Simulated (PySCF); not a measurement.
palladium atom (Pd), singlet (core potentials on Pd).

The PySCF input:
```python
from pyscf import gto, scf, dft

mol = gto.M(
    atom='''
Pd    0.00000000    0.00000000    0.00000000
''',
    basis='def2-tzvp',
    ecp={'Pd': 'def2-tzvp'},
    verbose=4,
)

mf = dft.RKS(mol)
mf.xc = 'lda,vwn'
mf.kernel()
mf.analyze()
```

**Question.** What does this run give for the HOMO-LUMO gap, HOMO energy and number of basis functions?

**Answer.** 
The HOMO-LUMO gap is 0.49 eV. The HOMO energy is -3.97 eV and the number of basis functions comes out as 40.
